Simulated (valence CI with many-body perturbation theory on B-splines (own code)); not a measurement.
# Hyperfine factors and g values of Db LXXIII

Computed by relativistic CI+MBPT: five valence electrons over a frozen Dirac-Fock core [Ar] 3d10, a basis of 9 s, 9 p, 8 d, 6 f, 3 g, 1 h functions for each j, with the one-electron correlation potential Σ1 (screened to all orders), the two-electron term Σ2, the three-electron term Σ3, Breit, model QED; selected single and double excitations, second order for the rest (own B-spline code, finite nucleus).

No measured spectrum was set against this ion. As an estimate, large intervals hold to a few tenths of a per cent, small ones and those within an open d or f shell to about a per cent. Among the levels kept, up to 560 cm⁻¹ of a level comes from second order outside the variational space, and about a tenth of that is noise between levels of different J, which matters for small intervals.

A/g_I is the dipole constant over the nuclear g factor μ/I (μ in nuclear magnetons, uniformly magnetised nucleus), B/Q the quadrupole constant per barn. Both hold the static response of the core; the bare values leave it out. Large factors of s and p1/2 electrons are usually good to 5 to 10 %; those of open d and f shells near neutrality can be off by tens of per cent, and small factors of p3/2, d and f electrons come from cancelling terms and can be off by a factor of two or in sign, in half-filled shells by more. B is blank for J = 1/2, where it vanishes, and for nearly pure S terms. Energies count from the lowest level.

Levels are named by their leading jj configuration (3d3/2^4 stands for four electrons in 3d with j = 3/2), which in mixed levels can hold well under half, so a name can repeat and another be missing. Letters in brackets count levels of one name in rising energy.

| Level | E (eV) | g | A/g_I (MHz) | A/g_I bare | B/Q (MHz/b) | B/Q bare |
| --- | --- | --- | --- | --- | --- | --- |
| (4s^2 4p1/2^2 4p3/2) J=3/2 | 0.0 | 1.329 | 230000 | 221000 | 523000 | 511000 |
| (4s^2 4p1/2^2 4d3/2) J=3/2 | 270.6 | 0.783 | 123000 | 124000 | 99000 | 98100 |
| (4s^2 4p1/2^2 4d5/2) J=5/2 | 406.7 | 1.191 | 45100 | 45800 | 78300 | 76900 |
| (4s^2 4p1/2 4p3/2^2) J=3/2 | 638.8 | 1.456 | -743000 | -730000 | 21400 | 20900 |
| (4s^2 4p1/2 4p3/2^2) J=5/2 | 646.6 | 1.184 | 1200000 | 1170000 | -2460 | -2390 |
| (4s^2 4p1/2 4p3/2^2) J=1/2 | 658.5 | 0.647 | 5110000 | 4990000 |  |  |
| (4s^2 4p1/2^2 4f5/2) J=5/2 | 698.3 | 0.847 | 33600 | 36300 | 15700 | 12800 |
| (4s^2 4p1/2^2 4f7/2) J=7/2 | 740.9 | 1.133 | 14200 | 15800 | 7060 | 2190 |
| (4s 4p1/2^2 4p3/2^2) J=5/2 | 830.3 | 1.457 | 2710000 | 2640000 | 61200 | 59900 |
| (4s 4p1/2^2 4p3/2^2) J=1/2 | 855.5 | 2.009 | 1.24e+07 | 1.21e+07 |  |  |
| (4s 4p1/2^2 4p3/2^2) J=3/2 | 857.2 | 1.177 | -2130000 | -2080000 | -40100 | -39300 |
| (4s^2 4p1/2 4p3/2 4d3/2) J=5/2 [a] | 907.1 | 0.958 | 904000 | 883000 | -46600 | -45000 |
| (4s^2 4p1/2 4p3/2 4d3/2) J=3/2 [a] | 908.8 | 0.888 | 861000 | 843000 | -311000 | -304000 |
| (4s^2 4p1/2 4p3/2 4d3/2) J=1/2 [a] | 908.8 | 0.191 | 2200000 | 2150000 |  |  |
| (4s^2 4p1/2 4p3/2 4d3/2) J=7/2 | 916.2 | 1.008 | 881000 | 860000 | 609000 | 597000 |
| (4s^2 4p1/2 4p3/2 4d3/2) J=5/2 [b] | 940.8 | 1.138 | -232000 | -227000 | 563000 | 551000 |
| (4s^2 4p1/2 4p3/2 4d3/2) J=3/2 [b] | 945.0 | 1.185 | -17300 | -18500 | 43600 | 41900 |
| (4s^2 4p1/2 4p3/2 4d3/2) J=1/2 [b] | 946.0 | 1.672 | 1890000 | 1840000 |  |  |
| (4s^2 4p1/2 4p3/2 4d5/2) J=7/2 [a] | 1030.3 | 1.304 | -440000 | -430000 | 568000 | 556000 |
| (4s^2 4p1/2 4p3/2 4d5/2) J=9/2 | 1040.0 | 1.176 | 670000 | 654000 | 595000 | 582000 |
| (4s^2 4p1/2 4p3/2 4d5/2) J=3/2 [a] | 1042.3 | 1.320 | -937000 | -913000 | -211000 | -206000 |
| (4s^2 4p1/2 4p3/2 4d5/2) J=5/2 [a] | 1045.4 | 1.104 | 1000000 | 979000 | -381000 | -372000 |
| (4s^2 4p1/2 4p3/2 4d5/2) J=5/2 [b] | 1060.0 | 1.294 | -507000 | -495000 | -12100 | -11600 |
| (4s^2 4p1/2 4p3/2 4d5/2) J=7/2 [b] | 1063.1 | 1.134 | 813000 | 794000 | -47300 | -45900 |
| (4s^2 4p1/2 4p3/2 4d5/2) J=3/2 [b] | 1067.4 | 0.936 | 1620000 | 1590000 | 52500 | 51400 |
| (4s^2 4p1/2 4p3/2 4d5/2) J=1/2 | 1069.3 | 1.216 | -1700000 | -1650000 |  |  |
| (4s 4p1/2^2 4p3/2 4d3/2) J=5/2 [a] | 1097.6 | 1.238 | 2050000 | 2000000 | 178000 | 174000 |
| (4s 4p1/2^2 4p3/2 4d3/2) J=3/2 [a] | 1098.5 | 1.242 | 972000 | 946000 | 9480 | 8570 |
| (4s 4p1/2^2 4p3/2 4d3/2) J=1/2 [a] | 1099.2 | 2.280 | 6640000 | 6470000 |  |  |
| (4s 4p1/2^2 4p3/2 4d3/2) J=7/2 | 1106.8 | 1.214 | 1970000 | 1920000 | 601000 | 588000 |
| (4s 4p1/2^2 4p3/2 4d3/2) J=3/2 [b] | 1121.8 | 1.005 | 1040000 | 1010000 | -279000 | -273000 |
| (4s 4p1/2^2 4p3/2 4d3/2) J=5/2 [b] | 1129.3 | 0.924 | -940000 | -917000 | 356000 | 349000 |
| (4s 4p1/2^2 4p3/2 4d3/2) J=1/2 [b] | 1130.5 | 0.541 | 2110000 | 2060000 |  |  |
| (4s^2 4p1/2 4d3/2^2) J=5/2 | 1184.3 | 0.758 | 1070000 | 1040000 | 33200 | 32400 |
| (4s^2 4p1/2 4d3/2^2) J=1/2 | 1214.9 | 0.642 | 5090000 | 4970000 |  |  |
| (4s 4p1/2^2 4p3/2 4d5/2) J=9/2 | 1218.5 | 1.329 | 1520000 | 1480000 | 597000 | 584000 |
| (4s^2 4p1/2 4d3/2^2) J=3/2 | 1222.2 | 0.806 | -888000 | -863000 | -14900 | -14500 |
| (4s 4p1/2^2 4p3/2 4d5/2) J=5/2 [a] | 1234.5 | 1.362 | 2430000 | 2370000 | -303000 | -296000 |
| (4s 4p1/2^2 4p3/2 4d5/2) J=7/2 [a] | 1242.1 | 1.257 | 716000 | 699000 | 321000 | 314000 |
| (4s 4p1/2^2 4p3/2 4d5/2) J=3/2 [a] | 1244.8 | 1.110 | -1540000 | -1500000 | -296000 | -289000 |

Cost: the calculation behind this took 3.8 min (wall time) on one thread of Intel Xeon Platinum 8488C (Sapphire Rapids). The host was shared, so the time is rough.
